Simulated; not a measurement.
Reactions of `C#[C][In]([F])[Cl]`.

Program: an electronic-structure code. Geometries: PBE0-D4/def2-TZVP. ΔE: electronic, gas phase. CCSD(T)/CBS adds triple-zeta CCSD(T) − MP2 to the extrapolated MP2 energy (def2 sets, frozen cores). This one scheme is used for every species. Elements past krypton have def2 core potentials. For In, Se outer-core shells are correlated without core-valence functions, which leaves a few kJ/mol of doubt a bond. Scalar relativity is left out up to krypton. Each species was taken in one conformer, which may not be the lowest.

Question: Order these by ΔE at CCSD(T)/CBS, lowest first. (An estimate is asked.)
A. `C#[C][In]([F])[Cl]` + H₂Se → `[F][In]([Cl])[SeH]` + acetylene
B. `C#[C][In]([F])[Cl]` + `NCN` → `C#CNCN` + `[F][InH][Cl]`
C. `C#[C][In]([F])[Cl]` + CH₃OH → `C[O][In]([F])[Cl]` + acetylene
D. `C#[C][In]([F])[Cl]` + `C=CCCl` → `C=[CH][In]([F])[Cl]` + `C#CCCl`
E. `C#[C][In]([F])[Cl]` + `CC(N)=O` → `C#CNC(C)=O` + `[F][InH][Cl]`

Answer: A (-21.1 kcal/mol), C (+2.2 kcal/mol), D (+7.3 kcal/mol), B (+16.1 kcal/mol), E (+20.8 kcal/mol).

Largest T1 diagnostic: 0.016, for `C[O][In]([F])[Cl]`.

Wall-clock times of runs on species here (3 to 11 atoms): PBE0-D4/def2-TZVP relaxation (14 runs), 2.4 to 33 s each; PBE0-D4/def2-TZVP vibrational analysis (12 runs), 4.5 s to 2 min each. They ran on 2 to 4 threads of various AMD EPYC, Arm Neoverse and Intel Xeon processors (where recorded). Some hosts were shared, and the program was a development build.
